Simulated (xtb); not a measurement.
selenium hexafluoride (F₆Se), singlet, geometry from GFN2-xTB; GFN2-xTB in xtb 6.7.1.

Starting point, a job that works:

xtb was given this input:
```
$ xtb mol.xyz --gfn 2 --chrg 0 --uhf 0 --json

# file mol.xyz
7

F      0.97227429    -1.31989934    -0.49748921
Se    -0.00000000     0.00000000     0.00000000
F      1.22973411     1.08914258    -0.48628133
F     -1.22973411    -1.08914258     0.48628133
F     -0.69092966     0.08112488    -1.56556125
F      0.69092966    -0.08112488     1.56556125
F     -0.97227429     1.31989934     0.49748921
```

It converges to -31.53206 Eh.

Edit:
```diff
-$ xtb mol.xyz --gfn 2 --chrg 0 --uhf 0 --json
+$ xtb mol.xyz --gfn 2 --chrg 0 --uhf 1 --json
```

Task: Predict the outcome of the edited job.

Result: --uhf was given the multiplicity, not the number of unpaired electrons. The program accepts it and gives the same energy as the correct input, -31.53206 Eh, so here the slip does no harm.

Edit:
```diff
-F     -0.69092966     0.08112488    -1.56556125
+F    -0,69092966    0.08112488   -1.56556125
```

Task: Predict the outcome of the edited job.

Result: A coordinate of atom 5 has a decimal comma. The run ends without an error, but with the wrong result: -31.47883 Eh against -31.53206 Eh for the correct input (33.41 kcal/mol). Signs: gap 7.25 eV in place of 8.09 eV; gradient norm 0.147 Eh/bohr in place of 0.000 Eh/bohr.

Edit:
```diff
-$ xtb mol.xyz --gfn 2 --chrg 0 --uhf 0 --json
+$ xtb mol.xyz --gfn 2 --chrg 0 --uhf 0 --solvent --json
```

Task: What does the program do after this edit?

Result: An option is misspelt. The program ignores the option; the run is otherwise unchanged.

Edit:
```diff
 7
-
```

Task: What does the program do after this edit?

Result: The XYZ file lacks its comment line. The program stops before any SCF cycle: `-1- Error: Atom number missmatch in xyz file`.
